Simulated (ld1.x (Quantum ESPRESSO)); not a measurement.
PBE ultrasoft dataset for nickel, scalar-relativistic all-electron reference.

ld1.x (Quantum ESPRESSO) 7.5 was run on this input:

```
&input
   title='Ni', zed=28., rel=1, dft='PBE', iswitch=3,
   config='[Ar] 3d8 4s1.5 4p0',
   nld=3, rlderiv=1.80, eminld=-8.0, emaxld=5.0, deld=0.04
 /
 &inputp
   pseudotype=3, tm=.true., lloc=-1, rcloc=0.90,
   nlcc=.false.,
   which_augfun='PSQ', rmatch_augfun_nc=.true.,
   file_pseudopw='Ni.UPF', file_wfcaegen='ae.wfc', file_wfcncgen='nc.wfc', file_beta='beta', file_chi='chi', file_wfcusgen='us.wfc'
 /
6
4S  1  0   1.50   0.00  1.30  1.65  0.0
4S  1  0   0.00   0.10  1.30  1.65  0.0
3P  2  1   6.00   0.00  1.20  1.35  0.0
4P  3  1   0.00   0.00  1.20  1.35  0.0
3D  3  2   8.00   0.00  0.95  1.20  0.0
3D  3  2   0.00   3.25  0.95  1.20  0.0
 &test
   configts(1)='3p6 3d8 4s1.5 4p0'
 /
```

Command:

```bash
ld1.x < Ni.in > Ni.out
```

Output (shortened: banner, matrices, multipoles, cross overlaps and the repeated all-electron block are left out):

```
[... start of the log left out ...]
      Matching radius rcloc =   0.9000

      Local pseudo, rcloc= 0.898 Estimated cut-off energy=    30.57 Ry
      Wfc-us  4S rcutus= 1.637  Estimated cut-off energy=    44.37 Ry
      Wfc-us  4S rcutus= 1.637  Estimated cut-off energy=    15.70 Ry
      Wfc-us  3P rcutus= 1.340  Estimated cut-off energy=    47.20 Ry
      Wfc-us  4P rcutus= 1.340  Estimated cut-off energy=    88.90 Ry
      Wfc-us  3D rcutus= 1.213  Estimated cut-off energy=    78.43 Ry
      Wfc-us  3D rcutus= 1.213  Estimated cut-off energy=   139.00 Ry

     Q pseudized with Bessel functions
     Expected ecutrho=     460.8796 due to l1=  2   l2=  2

       Warning: n=1, l=0 expected 0 nodes, found 1
       Setting wfc to zero for this iteration
       (This warning will only be printed once per wavefunction)

       Zero norm: self consistency problem; state:  3 (l=  0, j=0.0)

     ------------------- End of pseudopotential generation -------------------

     Computing logarithmic derivative in   1.79780

       Warning: n=2, l=1 expected 0 nodes, found 1
       Setting wfc to zero for this iteration
       (This warning will only be printed once per wavefunction)

       Zero norm: self consistency problem; state:  1 (l=  1, j=0.0)
       Zero norm: self consistency problem; state:  3 (l=  0, j=0.0)

 %%%%%%%%%%%%%%%%%%%%%%%%%%%%%%%%%%%%%%%%%%%%%%%%%%%%%%%%%%%%%%%%%%%%%%%%%%%%%%
     Error in routine chargeps (1):
     negative rho
 %%%%%%%%%%%%%%%%%%%%%%%%%%%%%%%%%%%%%%%%%%%%%%%%%%%%%%%%%%%%%%%%%%%%%%%%%%%%%%

     stopping ...
```

The run stopped because the pseudo-density turned negative during the self-consistent test, most likely because a state had been found with a wrong node count and its wave set to zero before.

The run took about 0.47 s on one core of a shared server CPU.
